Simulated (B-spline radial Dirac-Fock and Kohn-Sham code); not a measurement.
Diagram lines of Rf¹¹⁺

System: Rf¹¹⁺, configuration 1s2 2s2 2p6 3s2 3p6 3d10 4s2 4p6 4d10 4f14 5s2 5p6 5d10 5f7 6s2 6p6 (tabulated as the ground configuration, which this calculation does not bear out).

Method: Dirac-Fock (average of configuration) total-energy differences with a finite nucleus, the Breit interaction including its frequency dependence, and self-energy and vacuum-polarisation corrections. Computed with a radial finite-basis atomic code. A line energy is the difference of two single-hole energies; the list is a selection of electric-dipole transitions between resolved j subshells. Electron correlation is not included.

| line | energy (keV) | wavelength (Å) |
| --- | --- | --- |
| Kβ2' | 155.216 | 0.079878 |
| Kβ2'' | 154.742 | 0.080123 |
| Kβ1 | 150.761 | 0.082239 |
| Kβ3 | 149.061 | 0.083177 |
| Kα1 | 133.924 | 0.092578 |
| Kα2 | 126.824 | 0.097761 |
| Lγ4 | 30.659 | 0.40439 |
| Lγ6 | 29.796 | 0.41611 |
| Lγ3 | 29.397 | 0.42175 |
| Lγ2 | 28.923 | 0.42866 |
| Lγ1 | 28.730 | 0.43156 |
| Lγ5 | 27.701 | 0.44757 |
| Lβ3 | 24.943 | 0.49708 |
| Lβ1 | 24.641 | 0.50317 |
| Lβ4 | 23.243 | 0.53343 |
| Lβ5 | 22.716 | 0.54580 |
| Lβ7 | 22.331 | 0.55520 |
| Lη | 21.776 | 0.56935 |
| Lβ2 | 21.712 | 0.57105 |
| Lβ15 | 21.629 | 0.57322 |
| Lβ6 | 20.601 | 0.60183 |
| Lα1 | 17.853 | 0.69448 |
| Lα2 | 17.540 | 0.70685 |
| Lℓ | 14.676 | 0.84480 |
| Mγ | 4.8742 | 2.5437 |
| Mβ | 4.6163 | 2.6858 |
| Mα1 | 4.3265 | 2.8657 |
| Mα2 | 4.3039 | 2.8808 |
| Mζ1 | 3.4393 | 3.6049 |
| Mζ2 | 3.2777 | 3.7826 |
